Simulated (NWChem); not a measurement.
Molecule: GaH$_{3}$OF$_{2}$; SMILES of its parts O.[F][GaH][F]

```xyz
7

Ga    -0.2901     0.0004    -0.3370
H     -0.7770     0.0012    -1.8108
F     -0.3092    -1.4607     0.6788
F     -0.3044     1.4616     0.6788
O      1.8216    -0.0031    -0.0976
H      1.8612    -0.7824     0.4927
H      1.8638     0.7760     0.4927
```
Atoms are numbered in this order, from 1.

Results from NWChem. Structure relaxed at the B3LYP/6-31G* (spherical d) level. Isolated, static molecule.

GIAO at KT2/pcSseg-1: principal shieldings of O5 are 220.7, 283.1, 291.9 ppm; an isolated water molecule has σ = 327.0 ppm at the same levels.

Q: Find the isotropic 17O shift, its principal values, the span and the skew.

A: 
1. σ(iso) = one third of the sum = 265.2 ppm.
2. δ = σ(reference) − σ = 61.8 ppm against water.
3. δ11, δ22, δ33 = 106.3, 43.9, 35.1 ppm.
4. Span Ω = δ11 − δ33 = 71.2 ppm; skew κ = 3(δ22 − δ(iso))/Ω = -0.75.
